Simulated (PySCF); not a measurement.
C$_{4}$H$_{14}$B$_{2}$, singlet, geometry from GFN2-xTB; PySCF with DF-R2SCAN/STO-3G.

PySCF was given this input:
```python
from pyscf import gto, scf, dft

mol = gto.Mole()
mol.atom = '''
    B     0.92298698   -0.01271964   -0.00072421
    B    -0.92298698    0.01271964    0.00072421
    H     0.01321611    0.95939326   -0.00668840
    C     1.76717295   -0.01484870    1.36197088
    H     2.40576527   -0.89396417    1.43093355
    H     1.14819008   -0.00009016    2.25586230
    H     2.42975092    0.84721944    1.41879491
    C     1.76477195   -0.03382487   -1.36474219
    H     2.40325262   -0.91382284   -1.42258707
    H     2.42723826    0.82736077   -1.43472571
    H     1.14421571   -0.03150138   -2.25766101
    H    -0.01321611   -0.95939326    0.00668840
    C    -1.76477195    0.03382487    1.36474219
    H    -2.42723826   -0.82736077    1.43472571
    H    -2.40325262    0.91382284    1.42258707
    H    -1.14421571    0.03150138    2.25766101
    C    -1.76717295    0.01484870   -1.36197088
    H    -2.42975092   -0.84721944   -1.41879491
    H    -1.14819008    0.00009016   -2.25586230
    H    -2.40576527    0.89396417   -1.43093355
'''
mol.basis = 'sto-3g'
mol.verbose = 4
mol.build()

mf = dft.RKS(mol)
mf.xc = 'r2scan'
mf = mf.density_fit(auxbasis='def2-universal-jkfit')
mf.kernel()
```

Output, abridged:

```
PySCF version 2.14.0

[INPUT] verbose = 4
[INPUT] num. atoms = 20
[INPUT] num. electrons = 48
[INPUT] charge = 0
[INPUT] spin (= nelec alpha-beta = 2S) = 0
[INPUT] symmetry False subgroup None
[INPUT] Mole.unit = angstrom
[INPUT] Symbol           X                Y                Z      unit          X                Y                Z       unit  Magmom
[...]
nuclear repulsion = 222.667930659096
number of shells = 32
number of NR pGTOs = 132
number of NR cGTOs = 44
basis = sto-3g
ecp = {}

******** <class 'pyscf.df.df_jk.DFRKS'> ********
method = DFRKS
initial guess = minao
damping factor = 0
level_shift factor = 0
DIIS = <class 'pyscf.scf.diis.CDIIS'>
diis_start_cycle = 1
diis_space = 8
diis_damp = 0
SCF conv_tol = 1e-09
SCF conv_tol_grad = None
SCF max_cycles = 50
direct_scf = False
XC library pyscf.dft.libxc version 7.1.2
    S. Lehtola, C. Steigemann, M. J. T. Oliveira, and M. A. L. Marques,  SoftwareX 7, 1–5 (2018)
XC functionals = r2scan
    J. W. Furness, A. D. Kaplan, J. Ning, J. P. Perdew, and J. Sun,  J. Phys. Chem. Lett. 11, 8208–8215 (2020)
    J. W. Furness, A. D. Kaplan, J. Ning, J. P. Perdew, and J. Sun,  J. Phys. Chem. Lett. 11, 9248–9248 (2020)
    J. W. Furness, A. D. Kaplan, J. Ning, J. P. Perdew, and J. Sun,  J. Phys. Chem. Lett. 11, 8208–8215 (2020)
    J. W. Furness, A. D. Kaplan, J. Ning, J. P. Perdew, and J. Sun,  J. Phys. Chem. Lett. 11, 9248–9248 (2020)
radial grids:
    Treutler-Ahlrichs [JCP 102, 346 (1995); DOI:10.1063/1.469408] (M4) radial grids

becke partition: Becke, JCP 88, 2547 (1988); DOI:10.1063/1.454033
pruning grids: <function nwchem_prune>
grids dens level: 3
symmetrized grids: False
atomic radii adjust function: <function treutler_atomic_radii_adjust>
small_rho_cutoff = 0
Set gradient conv threshold to 3.16228e-05
Initial guess from minao.
tot grids = 221880
init E= -207.856142474743
[...]
cycle= 1 E= -207.89233599493  delta_E= -0.0362  |g|= 0.38  |ddm|= 4.97
[...]
cycle= 2 E= -207.895522451125  delta_E= -0.00319  |g|= 0.369  |ddm|= 0.975
[...]
cycle= 3 E= -207.937180518694  delta_E= -0.0417  |g|= 0.0102  |ddm|= 0.483
[...]
cycle= 4 E= -207.937214055257  delta_E= -3.35e-05  |g|= 0.00391  |ddm|= 0.0212
[...]
cycle= 5 E= -207.937219998231  delta_E= -5.94e-06  |g|= 0.000366  |ddm|= 0.00678
[...]
cycle= 6 E= -207.937220061021  delta_E= -6.28e-08  |g|= 9.33e-06  |ddm|= 0.000717
[...]
cycle= 7 E= -207.937220061064  delta_E= -4.33e-11  |g|= 1.54e-06  |ddm|= 2.03e-05
[...]
Extra cycle  E= -207.937220061065  delta_E= -8.53e-13  |g|= 6.71e-07  |ddm|= 4.24e-06
converged SCF energy = -207.937220061065
```
